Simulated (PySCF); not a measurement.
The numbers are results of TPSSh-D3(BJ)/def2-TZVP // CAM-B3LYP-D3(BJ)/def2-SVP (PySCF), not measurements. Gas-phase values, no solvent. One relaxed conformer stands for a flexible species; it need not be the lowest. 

Reference species (SMILES): `C[N](C)[In]([F])[N](C)C` (C–N–In–F torsion 180°, F–In–N–C torsion 180°) (neutral, multiplicity 1).

```
Quantity          Value
-------------  --------
LUMO           -1.63 eV
HOMO–LUMO gap   3.66 eV
HOMO           -5.29 eV
```

Changed species: `[N](C)(C)[In]([N](C)C)[N](C)C` (3 of 3 F replaced by N(CH3)2; the reference has 2 of 3 F replaced by N(CH3)2).

Task: Give the shifts of the LUMO, HOMO–LUMO gap and HOMO.

Result: the LUMO rises by 0.62 eV, to -1.01 eV; the HOMO–LUMO gap rises by 0.27 eV, to 3.93 eV; the HOMO rises by 0.36 eV, to -4.93 eV.
